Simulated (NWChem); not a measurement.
|  | SMILES | formula | geometry optimised at |
|---|---|---|---|
| A | [GeH3][InH2] | InGeH5 | PBE0/def2-SVP |
| B | [Sn]([OH])[Cl] | SnHOCl, singlet | PBE0/def2-SVP |
| C | [Cl][Zn][I] | ZnICl | PBE0/def2-SVP |
| D | C[S][AlH2] | CH5AlS | PBE0/def2-SVP |

Question: Rank by dipole moment, lowest first, as NWChem gives it at BHandHLYP/def2-SVP; def2 core potentials past Kr. Flexible species stand in one conformer each, which need not be the lowest.

Answer: A (0.36 D), C (0.62 D), D (1.47 D), B (1.90 D)
